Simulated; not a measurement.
The numbers below are computed, except where a source is named.
All-electron atom: Ts I in [Rn] 5f14 6d8 7s2 7p5 6f2 (a chosen configuration; the ground configuration is not known). Level of theory: scalar-relativistic Kohn-Sham, PBE, spin-polarised, spherical densities, point nucleus; open shells are filled with parallel spins first (spin-orbit coupling, left out, can overturn this in heavy ions) (a radial shooting solver on a logarithmic mesh with Libxc functionals).

Local quantities along the radius. ELF = 1/(1 + alpha^2) is the electron localisation function; alpha = (tau - tau_W)/tau_unif compares the Pauli kinetic energy density with that of the uniform gas (summed over spins). tau is taken from the large components.

```
   r/bohr * ELF (the largest magnitude, 1, reaches the edge; | marks zero)
 0.000616 |                                                      *
0.0007346 |                                                      *
0.0008759 |                                                      *
 0.001045 |                                                      *
 0.001256 |                                                      *
 0.001497 |                                                      *
 0.001785 |                                                      *
 0.002146 |                                                      *
 0.002559 |                                                      *
 0.003051 |                                                      *
 0.003638 |                                                     *
 0.004373 |                                                    *
 0.005215 |                                                  *
 0.006219 |                                              *
 0.007475 |                                     *
 0.008913 |                           *
  0.01063 |                   *
  0.01267 |                 *
  0.01523 |                     *
  0.01817 |                              *
  0.02166 |                                     *
  0.02604 |                                         *
  0.03105 |                                       *
  0.03702 |                                 *
  0.04415 |                      *
  0.05307 |                  *
  0.06328 |                        *
  0.07546 |                                  *
   0.0907 |                                     *
   0.1082 |                              *
    0.129 |                    *
   0.1538 |                    *
   0.1848 |                                *
   0.2204 |                                     *
   0.2628 |                               *
   0.3159 |                 *
   0.3767 |                   *
   0.4492 |                                *
   0.5357 |                                  *
   0.6439 |                            *
   0.7678 |                        *
   0.9156 |                          *
    1.101 |                            *
    1.312 |                         *
    1.565 |                      *
    1.866 |                        *
    2.243 |                             *
    2.675 |                              *
    3.189 |                     *
    3.834 |      *
    4.571 |*
    5.451 |*
      6.5 |*
    7.813 |*
    9.316 |*
    11.11 | *
    13.35 |*
    15.92 |*
    18.99 *
    22.64 *
    27.22 *
    32.45 *
```

On this mesh the ELF has minima near r = 0.013, 0.053, 0.13, 0.32, 0.77, 1.6 bohr, which separate the shells, and maxima near 0.026 (0.76), 0.091 (0.69), 0.22 (0.70), 0.54 (0.63), 1.1 (0.53), 2.7 (0.56).

The run behind this took 0.93 s of wall time on one thread of Arm Neoverse N1. The host was shared with other jobs.
